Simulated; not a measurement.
Candidate structures and what became of them. TiH4. Multiplicity 1 throughout.

Calculation: PBE/def2-TZVP, restricted.

```json
[
 {"": "A", "start": "square pyramidal with the centre at the apex", "first stationary point": "minimum", "final structure": "same bonds, four-coordinate with largest angles of 121° and 121°; against D: sorted bond angles differing by up to 33°", "point group": "C4v", "ΔE (kcal/mol)": "20.2"},
 {"": "B", "start": "seesaw", "first stationary point": "minimum", "final structure": "same bonds, tetrahedral", "point group": "Td", "ΔE (kcal/mol)": "0.0"},
 {"": "C", "start": "square planar", "first stationary point": "saddle of order 4 (D4h; square planar; against the end: H–Ti 1.78 against 1.71 Å; sorted bond angles differing by up to 71°)", "final structure": "same bonds, tetrahedral", "point group": "Td", "ΔE (kcal/mol)": "0.0"},
 {"": "D", "start": "tetrahedral", "first stationary point": "minimum", "final structure": "same bonds, tetrahedral", "point group": "Td", "ΔE (kcal/mol)": "0.0"},
 {"": "E", "start": "trigonal monopyramidal", "first stationary point": "minimum", "final structure": "same bonds, tetrahedral", "point group": "Td", "ΔE (kcal/mol)": "0.0"}
]
```

A symmetric start tends to keep its symmetry and may stop on a saddle point; such points were followed down their imaginary modes. ΔE is the electronic energy of the final structure above the lowest one found. Bonds are judged by distance (1.2 times the sum of covalent radii, 1.32 for bridging hydrogen, 1.5 where pieces are held stiffly; atoms across a flat four-ring of two O, N, S or halogen bridges, and doubly bridged s-block atoms, are not joined). An optimiser finds the nearest stationary point, so a lower structure may exist.
